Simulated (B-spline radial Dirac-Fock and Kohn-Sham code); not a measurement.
Diagram lines of No¹³⁺

System: nobelium as No¹³⁺ in the configuration 1s2 2s2 2p6 3s2 3p6 3d10 4s2 4p6 4d10 4f14 5s2 5p6 5d10 5f7 6s2 6p2.

These are calculated numbers from a radial finite-basis atomic code; the model is multi-electron Dirac-Fock with separately optimised hole states, Breit and Lamb-shift corrections added in first order. A line energy is the difference of two single-hole energies; the list is a selection of electric-dipole transitions between resolved j subshells. Correlation energy is missing from these numbers.

```
        line  energy (eV)  wavelength (Å)
 Kβ2' (K-N3)     147727.8        0.083927
Kβ2'' (K-N2)     147305.6        0.084168
  Kβ1 (K-M3)     143486.2        0.086408
  Kβ3 (K-M2)     141959.3        0.087338
  Kα1 (K-L3)     127348.7        0.097358
  Kα2 (K-L2)     120943.4         0.10251
 Lγ4 (L1-O3)      28947.8         0.42830
 Lγ6 (L2-O4)      28107.3         0.44111
 Lγ3 (L1-N3)      27759.7         0.44663
 Lγ2 (L1-N2)      27337.5         0.45353
 Lγ1 (L2-N4)      27109.2         0.45735
 Lγ5 (L2-N1)      26153.9         0.47406
 Lβ3 (L1-M3)      23518.1         0.52719
 Lβ1 (L2-M4)      23224.2         0.53386
 Lβ4 (L1-M2)      21991.3         0.56379
 Lβ5 (L3-O5)      21719.2         0.57085
 Lβ7 (L3-O1)      21365.3         0.58031
 Lβ2 (L3-N5)      20778.0         0.59671
Lβ15 (L3-N4)      20703.9         0.59885
  Lη (L2-M1)      20570.3         0.60274
 Lβ6 (L3-N1)      19748.6         0.62781
 Lα1 (L3-M5)      17104.4         0.72487
 Lα2 (L3-M4)      16818.9         0.73717
  Lℓ (L3-M1)      14165.0         0.87529
  Mγ (M3-N5)       4640.5          2.6718
  Mβ (M4-N6)       4388.3          2.8253
 Mα1 (M5-N7)       4123.1          3.0071
 Mα2 (M5-N6)       4102.8          3.0219
 Mζ1 (M5-N3)       3274.7          3.7861
 Mζ2 (M4-N2)       3138.0          3.9510
```
